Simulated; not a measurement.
Kinetic energies: the exact non-interacting value of the Kohn-Sham orbitals and orbital-free approximations, as 100 (|E| - |E exact|)/|E exact|, negative where the magnitude is too small. Species: Se4+ [Ar] 3d10 4s2; At20+ [Kr] 4d10 4f14 5s2 5p3. Method: non-relativistic Kohn-Sham, exchange-only B88, spin-polarised, spherical densities, point nucleus; computed with a radial shooting solver on a logarithmic mesh with Libxc functionals. Every spin shell is full or empty, so the densities are truly spherical. Functionals are evaluated on that one density, not self-consistently.

| functional | Se4+ | At20+ |
|---|---|---|
| exact (hartree) | 2396.24 | 21121.4 |
| Thomas-Fermi | -6.03 | -4.56 |
| TF + vW | +41.36 | +30.44 |
| TF + vW/9 | -0.77 | -0.67 |
| TF + vW/5 | +3.45 | +2.44 |
| LC94 | -0.01 | +0.02 |
| APBEK | +0.07 | +0.04 |
| revAPBEK | +0.30 | +0.18 |
| Perdew 92 | -0.76 | -0.67 |
| Thakkar | -0.50 | -0.79 |
| Pearson | -1.14 | -0.83 |
| LKT | +22.35 | +15.74 |
| PG1 | +17.68 | +12.28 |
| DePristo-Kress | -0.11 | -0.20 |
| Ernzerhof | -0.41 | -0.46 |

Timing: of two timed runs behind this, the shorter took 0.16 s of wall time and the longer 0.22 s, on one thread (processor not recorded).
